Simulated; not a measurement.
Consider the ligand exchange at the Si–C bond: `C[CH]([SiH3])[SnH3]` + `[OH][Ga]([Br])[Br]` → `[SiH3][O][Ga]([Br])[Br]` + `C[CH2][SnH3]`.

Gas-phase electronic energies from the program, PBE0-D4/def2-TZVP geometries. CCSD(T)/CBS is the MP2 limit (def2-TZVPP, def2-QZVPP) plus CCSD(T) − MP2 in def2-TZVPP, frozen cores. DFT in def2-TZVPP. def2 core potentials past Kr. For Br, Ga, Sn outer-core shells are correlated without core-valence functions, which leaves a few kJ/mol of doubt a bond. Scalar relativity is left out up to krypton. One conformer a species, not always the lowest.

```csv
level,ΔE (kJ/mol)
PBE0-D4,-89.7
ωB97X-V,-98.2
r2SCAN,-96.4
MP2/def2-TZVPP,-97.5
```

Task: What does CCSD(T)/CBS give? (An estimate is asked.)

Result: Computed: -96.2 kJ/mol. The listed levels differ from it by 6.5, -2.0, -0.2, -1.3 kJ/mol.

Largest T1 diagnostic among the species: 0.012.

In def2-TZVPP, CCSD(T) changes the Hartree–Fock value by +30.2 kJ/mol (the triples alone add +4.6 kJ/mol) and MP2 changes it by +31.4 kJ/mol. The D4 term adds +5.0 kJ/mol with B3LYP and +2.6 kJ/mol with PBE0; it sums over pairs of atoms, weighted by their polarisabilities, and B3LYP, whose exchange is more repulsive, gets the larger term.

B3LYP here is the variant with VWN-RPA as its local correlation; programs differ in this.

CCSD(T)/CBS has its own doubt, a few kJ/mol and more with outer-core shells, so smaller differences from it don't rank the levels.

Wall times of runs on species here (5 to 14 atoms): PBE0-D4/def2-TZVPP single point (4 runs), 1.6 to 12 s each on 2 to 4 threads, plus one NVIDIA H100 GPU for one of the runs; PBE0-D4/def2-TZVP vibrational analysis (3 runs), 65 s to 1.9 min each on 2 to 4 threads, plus one NVIDIA H100 GPU for one of the runs. They ran on AMD EPYC 7R13 or Arm Neoverse V2 (where recorded). Some hosts and some GPUs were shared, and the program was a development build.
